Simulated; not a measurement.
`[CH3][Zn][Te][GeH2][F]`. Total charge 0; spin multiplicity 1. For Zn the d shell is correlated and the shells below it are frozen. Correlated methods include outer-core shells of Ge, Te, which these sets cover unevenly. Scalar relativity is left out up to krypton. Te: def2 effective core potential.

```xyz
10

C     1.201   -2.064    0.319
Zn   -0.086   -0.841   -0.475
Te   -1.881    0.367   -1.807
Ge   -1.147    2.168   -0.214
F     0.110    1.292    0.707
H     0.744   -3.033    0.526
H     2.049   -2.216   -0.352
H     1.569   -1.641    1.256
H    -0.399    3.367   -0.818
H    -2.160    2.601    0.857
```

Problem. Give the diagnostics of a CCSD(T)/def2-TZVPP run (frozen core). (Estimate.)

Solution. The program gave: T1 = 0.0125, largest single amplitude 0.024, largest double 0.029, (T) share of the correlation energy 3.1 %, 11 CCSD cycles. The RHF solution is stable towards an unrestricted one. T1 lies under the customary mark of 0.02 for closed shells.
